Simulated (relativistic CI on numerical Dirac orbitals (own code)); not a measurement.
**What each ingredient does to the levels of Cm94+**

Base calculation: Dirac-Coulomb-Breit CI, separate exchange-only KLI orbitals for each configuration, QED by a radiative potential, unscaled Slater integrals.

CI space: 1s2, 1s 2s, 1s 2p, 1s 3s, 1s 3p, 1s 3d, 1s 4s, 1s 4p, 1s 4d, 1s 4f, 1s 5s, 1s 5p, 1s 5d, 1s 5f, 1s 5g, 1s 6s, 1s 6p, 1s 6d, 2s2. Levels of other configurations are missing.

Variants: (1) P86 correlation estimate; (2) Breit term removed; (3) one mean potential for all configurations. Shifts of the energy above 1s2 1S_0, in eV, for the lowest level and the first level of each name with at least 55 % of one term (blank where a level changes its place among those of its configuration and J or its character, or is not in the variant):

| Level | Base | Δ(1) | Δ(2) | Δ(3) |
| --- | --- | --- | --- | --- |
| 1s2 1S_0 | 0 | 0 | 0 | 0 |
| 1s 2s 3S_1 | 106050 | +2 | +381 | -3 |
| 1s 2p 3P°_1 | 106197 | +2 | +378 | -3 |
| 1s 2p 3P°_0 | 106332 | +2 | +213 | -4 |
| 1s 2s 1S_0 | 106339 | +2 | +296 | -1 |
| 1s 2p 3P°_2 | 111593 | +2 | +373 | -3 |
| 1s 2p 1P°_1 | 111660 | +2 | +355 | -3 |
| 1s 3s 3S_1 | 127419 | +3 | +381 | -3 |
| 1s 3p 3P°_1 | 127455 | +3 | +380 | -3 |
| 1s 3p 3P°_0 | 127489 | +3 | +338 | -4 |
| 1s 3s 1S_0 | 127495 | +3 | +357 | -3 |
| 1s 3p 3P°_2 | 129065 | +3 | +379 | -3 |
| 1s 3d 3D_2 | 129073 | +3 | +384 | -3 |
| 1s 3d 3D_1 | 129082 | +3 | +374 | -3 |
| 1s 3p 1P°_1 | 129087 | +3 | +372 | -3 |
| 1s 3d 3D_3 | 129472 | +3 | +383 | -3 |
| 1s 3d 1D_2 | 129478 | +3 | +377 | -3 |
| 1s 4s 3S_1 | 134634 | +3 | +381 | -3 |
| 1s 4p 3P°_1 | 134648 | +3 | +380 | -3 |
| 1s 4p 3P°_0 | 134661 | +3 | +364 | -3 |
| 1s 4s 1S_0 | 134664 | +3 | +371 | -3 |
| 1s 4p 3P°_2 | 135317 | +3 | +380 | -3 |

At this charge energies of transitions that change n are usually good to better than 1 %, and those within a shell (Δn = 0) to a few per cent.

Ionisation energy from the two ground configurations alone: base 143303 eV; Breit term removed 143685 eV. The NIST ASD value (theoretical) is 143311 eV.

LS names give the leading component of a level, which can be under half, so a name can repeat, a term be missing and a line seem to break the LS rules.

Timing: 4 timed runs behind this took 0.21 to 1.4 s of wall time each, on one thread (processor not recorded).
